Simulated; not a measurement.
Reactions of `C[Si](C)(F)BF`.

Computed with an electronic-structure code on PBE0-D4/def2-TZVP structures; ΔE is electronic, products minus reactants. CCSD(T)/CBS is the MP2 limit (def2-TZVPP, def2-QZVPP) plus CCSD(T) − MP2 in def2-TZVPP, frozen cores. This one scheme is used for every species. DFT in def2-TZVPP. B3LYP here is the variant with VWN-RPA as its local correlation; programs differ in this. For Ga outer-core shells are correlated without core-valence functions, which leaves a few kJ/mol of doubt a bond. Scalar relativity is left out up to krypton. One conformer a species, not always the lowest. Close contacts that the SMILES don't draw, and that count in the energies: Ga···O 2.21 Å in `OC[CH2][GaH2]`.

| reaction | CCSD(T)/CBS(def2) (kJ/mol) |
| --- | --- |
| `C[Si](C)(F)BF` + `BS` → `B[Si](C)(C)F` + `FBS` | 12 |
| `C[Si](C)(F)BF` + `C=C(N)N` → `C[Si](C)(N)F` + `C=C(N)BF` | ? |
| `C[Si](C)(F)BF` + `BOC` → `COBF` + `B[Si](C)(C)F` | -11 |
| `C[Si](C)(F)BF` + `BOCF` → `FBOCF` + `B[Si](C)(C)F` | -11 |
| `C[Si](C)(F)BF` + `OC[CH2][GaH2]` → `C[Si](C)(F)[GaH2]` + `OCCBF` | -31 |

(1) Fill in the missing values. (An estimate is asked.)

Largest T1 diagnostic: 0.015, for `BS`.

Results:

(1) The program gave: `C[Si](C)(F)BF` + `C=C(N)N` → `C[Si](C)(N)F` + `C=C(N)BF`: -174.4 kJ/mol.

Wall times of runs on species here: PBE0-D4/def2-TZVP vibrational analysis (11 runs), 8 s to 2.9 min each. They ran on 2 to 4 threads of various AMD EPYC, Arm Neoverse and Intel Xeon processors (where recorded), plus one NVIDIA H100 GPU for one of the runs. Some shared hosts and GPUs; development build.
